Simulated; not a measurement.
Molecular dynamics of CH₁₀AlNSSi

Input file:

```yaml
crystal:
  periodic: [false, false, false]
  atoms:
    - { symbol: Al, position_ang: [-0.2498, -0.0685, 0.6485] }
    - { symbol: S, position_ang: [1.8642, 1.4493, 1.0807] }
    - { symbol: C, position_ang: [-1.7662, 1.1219, 0.1755] }
    - { symbol: "N", position_ang: [-0.0413, -1.4703, 1.7105] }
    - { symbol: H, position_ang: [1.3526, 0.3173, -0.2235] }
    - { symbol: Si, position_ang: [0.9431, -0.7893, -1.6794] }
    - { symbol: H, position_ang: [1.2539, 2.4026, 0.3861] }
    - { symbol: H, position_ang: [-1.9425, 1.9244, 0.8988] }
    - { symbol: H, position_ang: [-2.7069, 0.5701, 0.0872] }
    - { symbol: H, position_ang: [-1.5872, 1.6023, -0.7942] }
    - { symbol: H, position_ang: [0.7472, -1.5322, 2.3468] }
    - { symbol: H, position_ang: [-0.6313, -2.2789, 1.8686] }
    - { symbol: H, position_ang: [1.9201, -1.8816, -1.706] }
    - { symbol: H, position_ang: [1.2213, 0.04, -2.8588] }
    - { symbol: H, position_ang: [-0.3771, -1.4072, -1.9409] }
magnetization:
  spin_polarized: true
basis:
  gaussian: { orbitals: STO-3G }
hamiltonian:
  xc: pbe0
  dispersion: d4
md:
  timestep: 0.5
  n_steps: 150
  ensemble: nve
  temperature: 600.0
  initial_velocities: maxwell_boltzmann
  seed: 9550
```

Launched with:

```bash
$ dft run input.yaml --threads 1 --pin off --max-ram 2048MiB --backend cpu --events-out ev --progress --plain --runs-dir out
```

It starts from a rough guess of a transition structure, not a stationary point.

Output, in part (step lines, the closing report, with atoms numbered from 0):

```
md step     0: t =     0.00 fs  T =   600.0 K  F+E_penalty+E_count = -27662.97652338 eV  E_kin = 1.008228 eV  conserved = -27661.96829539 eV  (24 SCF iters)
[... lines left out ...]
Total energy: -27664.16317296 eV, -1016.6392451631 hartree
Atom 0 at    -0.280187     0.431134     1.319757 Å, force     2.083147     1.221093    -1.431160 eV/Å
Atom 1 at     1.854889     1.429501     1.295478 Å, force    -4.052434     0.151459    -0.362874 eV/Å
Atom 2 at    -2.005051     0.872430     0.322065 Å, force     3.039186    -1.577568    -1.152357 eV/Å
Atom 3 at    -0.144186    -1.321808     1.454409 Å, force     0.800833    -1.610494     1.742072 eV/Å
Atom 4 at     1.939374    -0.570154    -3.419719 Å, force     0.636634     0.846103    -1.053401 eV/Å
Atom 5 at     1.164573    -1.117709    -2.400912 Å, force    -1.251249    -0.782603     0.682125 eV/Å
Atom 6 at     1.319899     2.671791     0.903706 Å, force     0.680453    -1.291885     0.420807 eV/Å
Atom 7 at    -2.932002     0.542301     0.773811 Å, force    -0.262053    -0.582461     0.224485 eV/Å
Atom 8 at    -1.796698     0.283228    -0.669718 Å, force    -0.948410     1.137247     2.104388 eV/Å
Atom 9 at    -2.168721     1.898564     0.022259 Å, force     0.256145     0.678861    -0.005631 eV/Å
Atom 10 at     0.488364    -2.026183     2.006833 Å, force    -0.297532     2.290923    -1.238222 eV/Å
Atom 11 at    -1.044175    -1.668990     1.812976 Å, force    -1.313642    -0.420842    -0.334365 eV/Å
Atom 12 at     2.025148    -1.351713    -1.281719 Å, force    -0.018947     0.054467     0.364207 eV/Å
Atom 13 at     0.656329    -2.370922    -2.887537 Å, force     0.070612    -0.198833     0.022533 eV/Å
Atom 14 at    -0.022833    -0.335954    -2.080703 Å, force     0.577258     0.084531     0.017392 eV/Å
Dipole moment:    -0.365156     0.036516     0.375711 e Å
```

The steps, from the saved trajectory:

```
time (fs)  T (K)  potential energy less start (eV)  conserved less start (meV/atom)
        0    600                             0.000                             0.00
      2.5    389                             0.363                             0.52
        5    541                             0.102                             0.15
      7.5    546                             0.097                             0.46
       10    758                            -0.261                             0.23
     12.5    935                            -0.558                             0.31
       15   1212                            -1.026                             0.20
     17.5   1328                            -1.219                             0.34
       20   1546                            -1.587                             0.20
     22.5   1554                            -1.601                             0.18
       25   1517                            -1.538                             0.19
     27.5   1388                            -1.321                             0.22
       30   1040                            -0.733                             0.38
     32.5   1000                            -0.668                             0.26
       35   1058                            -0.765                             0.29
     37.5   1408                            -1.356                             0.05
       40   1542                            -1.576                             0.41
     42.5   1760                            -1.948                             0.13
       45   1799                            -2.009                             0.33
     47.5   1770                            -1.965                             0.10
       50   1602                            -1.679                             0.34
     52.5   1454                            -1.432                             0.24
       55   1240                            -1.071                             0.29
     57.5   1170                            -0.956                             0.17
       60   1035                            -0.726                             0.30
     62.5   1021                            -0.704                             0.28
       65    975                            -0.626                             0.29
     67.5    965                            -0.610                             0.25
       70   1082                            -0.807                             0.16
     72.5   1114                            -0.858                             0.33
       75   1309                            -1.187                             0.29
```

All steps were run. The conserved energy stayed within 0.58 meV per atom of its start (net change 0.29 meV per atom), so the integration is sound. The kinetic energy rose, since the run started high on the potential surface and went downhill. It ends in pieces (CH6AlNS + H4Si), so much of that is their flight and rotation, not heat. A run of 0.075 ps of so small a system gives no equilibrium averages. The orbitals were unrestricted but ended closed-shell. Limits of this set-up: minimal basis.

The planned step would form Al1–Si6, S2–H5 and break Al1–S2, H5–Si6. These pairs go: Al1–Si6 2.71 → 4.28 Å, S2–H5 1.80 → 5.12 Å, Al1–S2 2.64 → 2.36 Å, H5–Si6 1.87 → 1.39 Å. In the last frame they stand as before the step (other bonds may differ from the relaxed reactants and products). Also parted: Al1–H5 1.86 → 5.33 Å. It ends as CH6AlNS + H4Si. Pairs count as bonded within 1.25 times the sum of covalent radii (0.12 Å more for H–H).

Last frame:

```xyz
15
Properties=species:S:1:pos:R:3
Al -0.280 0.431 1.320
S 1.855 1.429 1.296
C -2.005 0.872 0.322
N -0.144 -1.322 1.454
H 1.939 -0.570 -3.420
Si 1.165 -1.118 -2.401
H 1.320 2.672 0.904
H -2.932 0.542 0.774
H -1.797 0.283 -0.670
H -2.169 1.899 0.022
H 0.488 -2.026 2.007
H -1.044 -1.669 1.813
H 2.025 -1.352 -1.282
H 0.656 -2.371 -2.888
H -0.023 -0.336 -2.081
```

Run time: 7.3 min on 1 thread of Intel(R) Xeon(R) 6975P-C (Granite Rapids), on a shared host, peak memory 0.2 GiB.
